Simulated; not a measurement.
Problem. All-electron atom: Sg II in [Rn] 5f13 6d4 7s2 (not the ground configuration). Method: Dirac Kohn-Sham, PBE, spin-unpolarised, spherical densities, finite nucleus; open shells are shared between the two j in proportion to 2j + 1; Fermi nuclear charge, rms radius 5.97 fm (estimated from 0.836 A^(1/3) + 0.57 fm); computed with a radial shooting solver on a logarithmic mesh with Libxc functionals.

Spin-orbit splittings of the eigenvalues, e(l+1/2) - e(l-1/2), with zeta = 2 splitting/(2l+1) and mean radii in bohr:

shell  occ.  splitting (eV)  zeta (eV)  <r> j=l-1/2  <r> j=l+1/2
2p        6            7971       5314      0.03523      0.04757
3p        6            1903       1268       0.1093       0.1313
3d       10           346.8      138.7       0.1122       0.1184
4p        6           529.8      353.2       0.2488       0.2897
4d       10           90.31      36.13       0.2820       0.2933
4f       14           25.92      7.405       0.2737       0.2791
5p        6           144.7      96.44       0.5177       0.6009
5d       10           21.11      8.446       0.6452       0.6718
5f       13           3.828      1.094       0.8371       0.8589
6p        6               ?          ?        1.166        1.413
6d        4           1.808     0.7233        1.986        2.127

Estimate the 6p splitting.

Solution. 26.28 eV (zeta = 17.52 eV).

The run behind this took 0.22 s of wall time on one thread (processor not recorded).
